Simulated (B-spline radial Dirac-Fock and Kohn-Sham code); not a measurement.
**Binding energies of Es³⁺ at several levels of theory**

System: the Es³⁺ ion, [Rn] 5f9 7s1 (not the ground configuration).

The density-functional columns are spherical, spin-unpolarised Dirac-Kohn-Sham results without Breit or QED terms: −ε is minus the orbital energy of the initial state and ΔSCF the difference of two total energies. The reference in the last column comes from relaxed Dirac-Fock hole states (ΔSCF) with Breit and QED corrections and a finite nucleus. All numbers are from a radial atomic solver, in eV; a selection of levels is shown. The Kohn-Sham columns are given as differences from the reference. For the 1s level of heavy atoms much of the gap between ΔSCF and the reference is the Breit and QED part, -956.0 eV here; for other levels the error of the functional can be larger.

```csv
level,LDA −ε − DF,LDA ΔSCF − DF,Dirac-Fock
K (1s),+87.6,+961.5,138438.3
L1 (2s),-184.9,-14.5,26838.7
L2 (2p1/2),-95.8,+130.6,25910.7
L3 (2p3/2),-157.5,+8.7,20429.3
M1 (3s),-125.5,-73.9,7035.8
M2 (3p1/2),-96.9,-40.4,6613.8
M3 (3p3/2),-101.0,-54.3,5316.5
M4 (3d3/2),-75.2,-18.3,4666.2
M5 (3d5/2),-79.1,-25.3,4417.9
N1 (4s),-75.8,-53.1,1935.8
N2 (4p1/2),-63.8,-40.8,1740.6
N3 (4p3/2),-62.2,-41.9,1387.0
N4 (4d3/2),-46.5,-25.8,1080.2
N5 (4d5/2),-46.2,-26.2,1017.0
N6 (4f5/2),-24.3,-3.0,611.2
N7 (4f7/2),-24.8,-3.8,594.3
O1 (5s),-30.4,-18.5,485.5
O2 (5p1/2),-24.3,-12.6,403.8
O3 (5p3/2),-26.0,-15.3,314.4
O4 (5d3/2),-15.1,-5.0,192.3
O5 (5d5/2),-15.2,-5.3,178.7
"O6,7 (5f)",-5.4,+2.9,45.92
P2 (6p1/2),-5.9,+1.3,75.24
P3 (6p3/2),-5.2,+1.3,58.84
Q1 (7s),-2.0,+1.7,28.60
```

Values without a named source are computed, but for edge energies of neutral atoms, which are taken from tables.
